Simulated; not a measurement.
Steps of a relaxation of `BN(C)[SiH](C)C` with RKS PBE-D4/def2-SVP.

```sh
$ dft run in.yaml --threads 4 --pin off --events-out ev --progress --plain --max-ram 11315MiB
```

```yaml
crystal:
  periodic: [false, false, false]
  atoms:
    - {symbol: B, position_ang: [-1.192500, -0.714100, 1.721400]}
    - {symbol: N, position_ang: [0.006300, -0.012600, 1.123700]}
    - {symbol: C, position_ang: [1.168200, -0.745700, 1.547400]}
    - {symbol: Si, position_ang: [-0.053600, -0.048700, -0.678000]}
    - {symbol: C, position_ang: [1.399900, 0.668200, -1.484000]}
    - {symbol: C, position_ang: [-1.611600, 0.949200, -1.232000]}
    - {symbol: H, position_ang: [-1.932100, -0.043200, 2.413300]}
    - {symbol: H, position_ang: [-1.454300, -1.784700, 1.470900]}
    - {symbol: H, position_ang: [2.121700, -0.221200, 1.237800]}
    - {symbol: H, position_ang: [1.268300, -0.753000, 2.695600]}
    - {symbol: H, position_ang: [1.187700, -1.798600, 1.213100]}
    - {symbol: H, position_ang: [-0.260300, -1.442400, -1.111800]}
    - {symbol: H, position_ang: [1.523100, 1.719000, -1.075000]}
    - {symbol: H, position_ang: [2.251500, 0.045400, -1.236900]}
    - {symbol: H, position_ang: [1.247100, 0.722000, -2.559800]}
    - {symbol: H, position_ang: [-1.508600, 2.010800, -0.847300]}
    - {symbol: H, position_ang: [-2.527100, 0.510500, -0.822600]}
    - {symbol: H, position_ang: [-1.671400, 0.950600, -2.323800]}
basis:
  gaussian: {orbitals: def2-SVP}
hamiltonian: {xc: pbe, dispersion: d4}
relax: {f_tol: 0.03, max_steps: 200}
```

Positions (Å) and forces (eV/Å) along the path, 9 of 25 steps:

```xyz
18
step=1 energy=-13332.5196 eV
B    -1.192   -0.714    1.721    1.145    3.576   -0.292
N     0.006   -0.013    1.124   -1.489   -0.403   -0.338
C     1.168   -0.746    1.547    1.578    0.221    1.718
Si   -0.054   -0.049   -0.678   -2.454    0.731    0.508
C     1.400    0.668   -1.484    0.455    1.454    0.742
C    -1.612    0.949   -1.232    1.099    0.389    0.955
H    -1.932   -0.043    2.413   -0.158   -0.020    0.111
H    -1.454   -1.785    1.471   -0.286   -2.590   -0.324
H     2.122   -0.221    1.238   -0.456   -0.395   -0.054
H     1.268   -0.753    2.696   -0.167   -0.108   -0.988
H     1.188   -1.799    1.213    0.252   -0.504   -0.112
H    -0.260   -1.442   -1.112    0.060   -0.753   -0.210
H     1.523    1.719   -1.075    0.194   -0.698   -0.348
H     2.252    0.045   -1.237    0.945   -0.177   -0.052
H     1.247    0.722   -2.560   -0.006   -0.037   -0.634
H    -1.509    2.011   -0.847   -0.167   -0.659   -0.331
H    -2.527    0.510   -0.823   -0.451   -0.106    0.135
H    -1.671    0.951   -2.324   -0.094    0.078   -0.487
18
step=2 energy=-13332.9520 eV
B    -1.233   -0.642    1.657    1.318    0.252    0.600
N    -0.001   -0.033    1.086   -1.055   -0.281   -0.172
C     1.172   -0.768    1.555    0.714   -0.073    0.597
Si   -0.106   -0.035   -0.707   -0.869    0.219    0.357
C     1.421    0.682   -1.459    0.264    0.589    0.159
C    -1.644    0.960   -1.229    0.503    0.033    0.352
H    -1.957    0.009    2.391   -0.419    0.178   -0.486
H    -1.358   -1.863    1.625   -0.080   -0.048   -0.035
H     2.116   -0.266    1.223   -0.250   -0.114   -0.071
H     1.252   -0.766    2.679   -0.193    0.006   -0.457
H     1.220   -1.836    1.235   -0.010   -0.123   -0.054
H    -0.254   -1.467   -1.144    0.000   -0.169   -0.164
H     1.572    1.718   -1.072    0.074   -0.203   -0.101
H     2.309    0.074   -1.229    0.243   -0.048   -0.048
H     1.289    0.737   -2.551    0.070   -0.022   -0.242
H    -1.549    2.008   -0.859   -0.064   -0.194   -0.100
H    -2.574    0.527   -0.820   -0.162   -0.028    0.011
H    -1.713    0.973   -2.330   -0.082    0.026   -0.147
18
step=4 energy=-13333.3349 eV
B    -1.188   -0.612    1.723   -0.255   -0.102    0.107
N     0.001   -0.086    1.087   -0.225   -0.411    0.121
C     1.197   -0.827    1.534    0.244   -0.168   -0.081
Si   -0.136   -0.019   -0.700   -0.049    0.097    0.038
C     1.436    0.718   -1.429    0.029   -0.023   -0.094
C    -1.666    0.953   -1.202   -0.018   -0.054   -0.046
H    -2.118    0.132    2.091    0.231   -0.363   -0.534
H    -1.246   -1.857    1.892    0.035    0.624    0.399
H     2.117   -0.338    1.152    0.014   -0.003   -0.016
H     1.266   -0.803    2.639    0.030   -0.008    0.002
H     1.224   -1.903    1.224   -0.060    0.092   -0.025
H    -0.257   -1.450   -1.202    0.026    0.112   -0.002
H     1.600    1.751   -1.067    0.010    0.080    0.035
H     2.342    0.119   -1.197   -0.079    0.020   -0.015
H     1.334    0.753   -2.535    0.026   -0.003    0.040
H    -1.598    1.996   -0.839   -0.021    0.086    0.032
H    -2.605    0.510   -0.809    0.064    0.011    0.002
H    -1.741    0.975   -2.309   -0.002    0.011    0.039
18
step=6 energy=-13333.7242 eV
B    -1.200   -0.611    1.738   -0.251   -0.141    0.234
N    -0.005   -0.182    1.086   -0.079   -0.344   -0.077
C     1.222   -0.884    1.512    0.035    0.058    0.081
Si   -0.138    0.003   -0.698   -0.074    0.066    0.002
C     1.435    0.746   -1.422   -0.028    0.079    0.054
C    -1.674    0.968   -1.191    0.029    0.057    0.045
H    -2.210    0.110    1.764    0.277   -0.419   -0.326
H    -1.195   -1.751    2.260   -0.035    0.711    0.207
H     2.124   -0.376    1.114   -0.011   -0.043   -0.026
H     1.300   -0.848    2.618    0.034   -0.067   -0.065
H     1.245   -1.951    1.200    0.049   -0.040   -0.045
H    -0.246   -1.407   -1.237    0.019    0.025   -0.057
H     1.604    1.781   -1.061    0.019   -0.003   -0.013
H     2.329    0.138   -1.182    0.013    0.009    0.004
H     1.342    0.771   -2.527    0.000    0.027   -0.020
H    -1.626    2.013   -0.824   -0.023   -0.011   -0.004
H    -2.600    0.503   -0.802    0.013    0.005    0.017
H    -1.745    0.989   -2.298    0.014    0.029   -0.010
18
step=8 energy=-13334.0275 eV
B    -1.210   -0.610    1.765    0.039   -0.099    0.140
N    -0.020   -0.295    1.055   -0.271   -0.272    0.059
C     1.234   -0.927    1.500   -0.017    0.012   -0.016
Si   -0.145   -0.003   -0.719    0.009   -0.051    0.038
C     1.430    0.768   -1.413   -0.005    0.021    0.022
C    -1.675    0.981   -1.186    0.009    0.010    0.014
H    -2.253    0.004    1.537    0.198   -0.286   -0.104
H    -1.182   -1.547    2.587   -0.004    0.615   -0.050
H     2.118   -0.391    1.099   -0.009   -0.012   -0.006
H     1.305   -0.891    2.604   -0.011   -0.054   -0.012
H     1.302   -1.991    1.183    0.065   -0.022   -0.024
H    -0.242   -1.391   -1.311    0.002    0.024   -0.098
H     1.604    1.800   -1.048   -0.006    0.015    0.016
H     2.325    0.158   -1.177   -0.002    0.018   -0.002
H     1.345    0.802   -2.520    0.001    0.032    0.006
H    -1.632    2.022   -0.808    0.004    0.009    0.019
H    -2.599    0.508   -0.803    0.000    0.009   -0.006
H    -1.741    1.016   -2.294    0.001    0.031    0.003
18
step=11 energy=-13334.2918 eV
B    -1.190   -0.495    1.815   -0.023   -0.016    0.064
N    -0.046   -0.437    0.995   -0.015   -0.124    0.006
C     1.231   -1.000    1.450    0.004    0.024    0.052
Si   -0.153   -0.083   -0.768   -0.064    0.039   -0.050
C     1.413    0.773   -1.380    0.022   -0.012    0.015
C    -1.677    0.931   -1.193   -0.009   -0.010   -0.028
H    -2.245   -0.023    1.422    0.046   -0.071    0.006
H    -1.123   -1.048    2.909    0.039    0.205   -0.077
H     2.079   -0.319    1.223   -0.021   -0.020    0.008
H     1.206   -1.152    2.548   -0.015   -0.057   -0.053
H     1.446   -1.979    0.965    0.021    0.030    0.008
H    -0.226   -1.429   -1.452    0.009    0.000   -0.025
H     1.541    1.787   -0.948   -0.012   -0.013    0.027
H     2.321    0.179   -1.155    0.023    0.017   -0.001
H     1.357    0.877   -2.484   -0.010    0.015    0.008
H    -1.649    1.935   -0.722    0.003   -0.033    0.030
H    -2.608    0.422   -0.880   -0.008    0.023   -0.002
H    -1.715    1.071   -2.294    0.009    0.003    0.011
18
step=17 energy=-13334.3565 eV
B    -1.084   -0.224    1.854   -0.024    0.050    0.014
N    -0.046   -0.509    0.950    0.033   -0.056   -0.005
C     1.184   -1.178    1.391   -0.009    0.007   -0.020
Si   -0.139   -0.140   -0.810    0.019    0.044   -0.007
C     1.381    0.869   -1.300    0.000   -0.008    0.000
C    -1.719    0.778   -1.247   -0.003   -0.012   -0.010
H    -2.097    0.329    1.463    0.025   -0.020    0.027
H    -0.950   -0.529    3.029   -0.013   -0.006   -0.006
H     2.068   -0.509    1.307   -0.016   -0.016   -0.005
H     1.090   -1.489    2.450   -0.008    0.009   -0.011
H     1.395   -2.085    0.780   -0.006    0.020    0.007
H    -0.084   -1.467   -1.531    0.003    0.011    0.010
H     1.423    1.824   -0.736   -0.006   -0.018   -0.010
H     2.324    0.316   -1.113   -0.006    0.011    0.001
H     1.348    1.111   -2.383    0.000    0.000    0.011
H    -1.784    1.748   -0.714    0.004   -0.020   -0.008
H    -2.623    0.187   -1.000    0.007    0.007    0.000
H    -1.725    0.980   -2.338   -0.001   -0.002    0.012
18
step=21 energy=-13334.3612 eV
B    -1.018   -0.117    1.873   -0.015    0.012   -0.017
N    -0.034   -0.512    0.949   -0.001    0.000   -0.004
C     1.140   -1.284    1.367    0.011   -0.006    0.010
Si   -0.111   -0.123   -0.808   -0.002   -0.013    0.010
C     1.366    0.958   -1.268    0.008    0.009   -0.002
C    -1.729    0.707   -1.271   -0.012    0.008   -0.002
H    -1.979    0.529    1.497    0.001    0.001    0.009
H    -0.897   -0.427    3.047    0.013   -0.005   -0.001
H     2.080   -0.702    1.246   -0.005   -0.003   -0.002
H     1.049   -1.567    2.434   -0.001    0.003   -0.007
H     1.247   -2.213    0.766    0.000   -0.002    0.006
H     0.021   -1.445   -1.527    0.002    0.000    0.000
H     1.331    1.924   -0.723    0.000    0.000    0.000
H     2.330    0.464   -1.033   -0.001    0.002    0.001
H     1.359    1.177   -2.356    0.000   -0.002    0.003
H    -1.838    1.693   -0.777    0.001   -0.002   -0.002
H    -2.603    0.085   -0.994    0.003    0.000   -0.002
H    -1.750    0.865   -2.369   -0.002    0.001    0.000
18
step=25 energy=-13334.3621 eV
B    -0.976   -0.061    1.876   -0.005   -0.016   -0.003
N    -0.027   -0.518    0.943    0.000    0.007   -0.001
C     1.111   -1.344    1.356    0.007   -0.006   -0.003
Si   -0.096   -0.118   -0.811    0.002    0.005    0.010
C     1.354    1.010   -1.247    0.001    0.000   -0.004
C    -1.734    0.668   -1.285   -0.001   -0.002    0.002
H    -1.907    0.632    1.509    0.005    0.001    0.000
H    -0.853   -0.370    3.051    0.003    0.007   -0.002
H     2.081   -0.827    1.181   -0.012   -0.006    0.003
H     1.038   -1.576    2.436    0.005    0.000   -0.007
H     1.143   -2.302    0.791   -0.003    0.011    0.008
H     0.080   -1.432   -1.535   -0.001    0.002    0.001
H     1.269    1.980   -0.715   -0.002   -0.004    0.000
H     2.328    0.554   -0.978   -0.002    0.000    0.000
H     1.371    1.216   -2.337    0.002    0.002    0.002
H    -1.867    1.656   -0.801    0.001   -0.001    0.000
H    -2.591    0.027   -0.999   -0.001    0.000   -0.001
H    -1.761    0.814   -2.384    0.000    0.000   -0.002
```

It took 48 s on 4 threads of an Arm Neoverse V2 on a shared host, with 0.21 GiB of host memory at the peak.
